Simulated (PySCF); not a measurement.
**15N shieldings along a series**

GIAO PBE0/pcSseg-1 on GFN2-xTB geometries (PySCF 2.14, gas phase, non-relativistic):

```tsv
SMILES	IAO charge (e) of N	σ(N) (ppm)
C=C[C@@H]([SiH2]C#N)[C@H](F)[SiH3]	-0.199	-96.7
N#C[SiH2][SiH2][C@H](F)[SiH3]	-0.201	-103.4
N#C[SiH2]C[C@H](F)[SiH3]	-0.197	-98.7
N#C[SiH2]CCF	-0.196	-99.3
N#C[SiH2]C[C@H]([SiH3])[SiH2]F	-0.200	-96.3
N#CCC[C@@H](F)[SiH3]	-0.252	-32.5
C[C@H](F)C[SiH2]C#N	-0.199	-97.9
N#CC[SiH2]C[C@H](F)[SiH3]	-0.273	-28.0
N#C[SiH2]C[C@@H]([SiH3])Cl	-0.195	-99.7
N#C[SiH2]/C=C(\F)[SiH3]	-0.194	-98.2
```

Question: Fit σ(N) as a line in the IAO charge of N. How well does it hold?

Answer: σ = -300.4 − 1022.5 x, with x in e; correlation -0.98, rms deviation 4.9 ppm, largest 10.2 ppm at `N#CCC[C@@H](F)[SiH3]`. A charge says how many electrons sit at the atom, not how easily they circulate, so such a line holds only within like compounds.

Question: A further member, `C=C(C)[Si@@H](C#N)C[C@@H](F)[SiH3]`, has x = -0.202. What does the line predict, and what does the calculation give?

Answer: The line gives -93.9 ppm; the calculation -96.4 ppm, a difference of -2.5 ppm, within the usual scatter of the fit.

Run times: 11 timed runs behind this (PBE0/pcSseg-1 NMR shielding; inputs of 12 to 22 atoms) took 30 s to 3.5 min of wall time each (median 58 s), on one thread of AMD EPYC or Arm Neoverse N1. The hosts were shared with other jobs.
